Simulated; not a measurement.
Harmonic frequencies (cm⁻¹) at PBE0-D4/def2-TZVP from the program: 111, 131, 213, 244, 417, 582, 676, 698, 758, 850, 945, 2142, 2158, 2190, 3890.

Each molecule was computed in one conformer, which needn't be the lowest.

(1) Which molecule is it?
A. `ClC1O[SiH2]O1`
B. `C=C1[SiH2][Te]1`
C. `[OH][GeH2][TeH]`
D. `[F][GeH2][InH2]`

Results:

(1) C.

Wall times of runs on species here: PBE0-D4/def2-TZVP vibrational analysis (4 runs), 1.9 to 2.5 min each. They ran on 2 threads of various AMD EPYC and Arm Neoverse processors. Shared hosts; development build.
